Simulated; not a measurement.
Computed with an electronic-structure code on PBE0-D4/def2-TZVP structures; ΔE is electronic, products minus reactants. CBS: MP2 limit from def2 TZ/QZ plus the TZ coupled-cluster correction, frozen cores. DFT in def2-TZVPP. B3LYP here is the variant with VWN-RPA as its local correlation; programs differ in this. For Ge, Se outer-core shells are correlated without core-valence functions, which leaves a few kJ/mol of doubt a bond. Scalar relativity is left out up to krypton.

Reaction (formal exchange of groups at a C–C bond): `CC1(F)[SiH2][Se]1` + `Cl[SiH2][GeH3]` → `C[SiH](Cl)[GeH3]` + `FC1[SiH2][Se]1`

`CC1(F)[SiH2][Se]1`:

Cartesian coordinates in Å:
```
C 0.458 1.289 -0.304
C 0.224 -0.183 -0.439
F 1.217 -0.755 -1.189
Si -0.622 -1.278 0.805
Se -1.625 -0.709 -1.103
H 0.469 1.771 -1.285
H 1.425 1.458 0.177
H -0.323 1.749 0.302
H -1.108 -0.684 2.072
H -0.115 -2.658 0.964
```

`Cl[SiH2][GeH3]`:

Z-matrix (Å, degrees):
```
Si
Ge 1 2.377
Cl 1 2.062 2 109.1
H 1 1.484 2 111.5 3 -118.9
H 1 1.484 2 111.5 3 118.9
H 2 1.538 1 109.9 3 179.8
H 2 1.536 1 110.0 3 59.9
H 2 1.536 1 110.0 3 -60.3
```

`C[SiH](Cl)[GeH3]`:

Cartesian coordinates in Å:
```
C 0.537 1.632 -0.373
Si -0.629 0.186 -0.507
Cl -2.465 0.730 0.280
Ge 0.137 -1.721 0.691
H 0.695 1.910 0.671
H 0.136 2.497 -0.906
H 1.505 1.373 -0.812
H -0.865 -0.161 -1.933
H 1.493 -2.194 0.135
H 0.322 -1.373 2.178
H -0.867 -2.878 0.576
```

`FC1[SiH2][Se]1`:

Cartesian coordinates in Å:
```
F -1.288 -1.480 0.197
C -0.161 -0.863 -0.253
Si 0.279 0.829 0.372
Se -0.465 0.495 -1.703
H 0.577 -1.599 -0.559
H -0.639 1.428 1.364
H 1.698 1.191 0.582
```

```tsv
level	ΔE (kcal/mol)
ωB97X-V	-7.2
B3LYP	-7.5
SCS-MP2/def2-TZVPP	-6.8
CCSD/CBS(def2)	-7.3
```

(1) What does CCSD(T)/CBS give? (Estimate.)

Largest T1 diagnostic among the species: 0.012.

## Answers

(1) The calculation gave: -7.1 kcal/mol. The listed levels differ from it by -0.1, -0.4, 0.3, -0.2 kcal/mol.

CCSD(T)/CBS has its own doubt, a few kJ/mol and more with outer-core shells, so smaller differences from it don't rank the levels.

Wall-clock times of runs on species here (7 to 11 atoms): PBE0-D4/def2-TZVPP single point (4 runs), 3.2 to 4.4 s each; wB97X-V/def2-TZVPP single point (4 runs), 8 to 11 s each; PBE0-D4/def2-TZVP relaxation (4 runs), 24 to 38 s each; CCSD(T)/def2-TZVPP single point (4 runs), 68 s to 4.5 min each; PBE0-D4/def2-TZVP vibrational analysis (3 runs), 1.7 to 2.7 min each. They ran on 2 to 4 threads of various AMD EPYC and Arm Neoverse processors (where recorded). Some hosts were shared, so the times are rough. The program was a development build.
